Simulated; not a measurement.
Polarisability of the rubidium ion Rb8+, [Ar] 3d10 4s1, at imaginary frequency. All-electron calculation, scalar-relativistic Kohn-Sham, LB94 model potential, spin-polarised, spherical densities, finite nucleus; open shells are filled with parallel spins first (spin-orbit coupling, left out, can overturn this in heavy ions); Fermi nuclear charge, rms radius 4.2036 fm. Program: a radial shooting solver on a logarithmic mesh with Libxc functionals. Response by self-consistent Sternheimer equations with the Hartree and adiabatic LDA kernel, the relativistic mass of each level held fixed and spin-orbit coupling left out.

| w (hartree) | alpha1(iw) (bohr^3) | alpha2(iw) (bohr^5) |
|---|---|---|
| 0.00266 | 1.244 | 0.8841 |
| 0.0143 | 1.244 | 0.8840 |
| 0.0360 | 1.242 | 0.8838 |
| 0.0697 | 1.237 | 0.8830 |
| 0.118 | 1.223 | 0.8812 |
| 0.186 | 1.193 | 0.8769 |
| 0.280 | 1.135 | 0.8680 |
| 0.413 | 1.031 | 0.8500 |
| 0.605 | 0.8728 | 0.8145 |
| 0.892 | 0.6704 | 0.7469 |
| 1.35 | 0.4670 | 0.6282 |
| 2.12 | 0.3070 | 0.4530 |
| 3.59 | 0.1983 | 0.2615 |
| 6.94 | 0.1153 | 0.1165 |
| 17.5 | 0.03992 | 0.03257 |

Static values: alpha1 = 1.244 bohr^3 (0.1844 angstrom^3; uncoupled 1.574), alpha2 = 0.8841 bohr^5, alpha3 = 1.339 bohr^7. C6 = 1.330, C8 = 6.455, triple-dipole C9 = 1.073 atomic units. One-pole (London) frequency 4 C6 / (3 alpha1^2) = 1.146 hartree, against 5.720 for minus the highest occupied eigenvalue.

Run time: the run behind this took 0.59 s (wall time) on one thread (processor not recorded).
